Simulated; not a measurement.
Reactions of `C[S][Mg][OH]`.

Gas-phase electronic energies from the program, PBE0-D4/def2-TZVP geometries. CCSD(T)/CBS adds triple-zeta CCSD(T) − MP2 to the extrapolated MP2 energy (def2 sets, frozen cores). This one scheme is used for every species. DFT in def2-TZVPP. B3LYP here is the variant with VWN-RPA as its local correlation; programs differ in this. def2 core potentials past Kr. For Br, Cd, Mg outer-core shells are correlated without core-valence functions, which leaves a few kJ/mol of doubt a bond. Scalar relativity is left out up to krypton. One conformer a species, not always the lowest.

```csv
reaction,B3LYP-D4 (kJ/mol),CCSD(T)/CBS(def2) (kJ/mol)
`C[S][Mg][OH]` + H₂S → `C[S][Mg][SH]` + H₂O,-12,-16
`C[S][Mg][OH]` + CH₃OH → `C[O][Mg][OH]` + CH₃SH,-5,-3
`C[S][Mg][OH]` + `[NH2][Cd][NH2]` → `[NH2][Mg][OH]` + `C[S][Cd][NH2]`,-32,-31
`C[S][Mg][OH]` + `CC(C)[Si]O` → `C[CH](C)[Mg][OH]` + `CS[Si]O`,22,24
`C[S][Mg][OH]` + HBr → `[OH][Mg][Br]` + CH₃SH,-95,-95
`C[S][Mg][OH]` + `OC1=CC1` → `COC1=CC1` + `[OH][Mg][SH]`,2,6
`C[S][Mg][OH]` + `C=C(F)SC` → `C[S][Mg][S]C` + `C=C(O)F`,15,21
`C[S][Mg][OH]` + `[SiH3]N[SiH3]` → `[OH][Mg][N]([SiH3])[SiH3]` + CH₃SH,21,14
`C[S][Mg][OH]` + `O[SiH](F)[SiH](Cl)Cl` → `C[S][Mg][Cl]` + `O[Si@H](Cl)[Si@@H](O)F`,-82,-79
`C[S][Mg][OH]` + `CN([SiH3])[SiH3]` → `[OH][Mg][N]([SiH3])[SiH3]` + `CSC`,-14,-24
```

Largest T1 diagnostic: 0.014, for `[NH2][Cd][NH2]`.

Wall-clock times of runs on species here (2 to 13 atoms): PBE0-D4/def2-TZVPP single point (28 runs), 0.2 to 5.5 s each; PBE0-D4/def2-TZVP vibrational analysis (24 runs), 0.8 s to 3.6 min each. They ran on 2 to 4 threads of various AMD EPYC, Arm Neoverse and Intel Xeon processors (where recorded). Some hosts were shared, and the program was a development build.
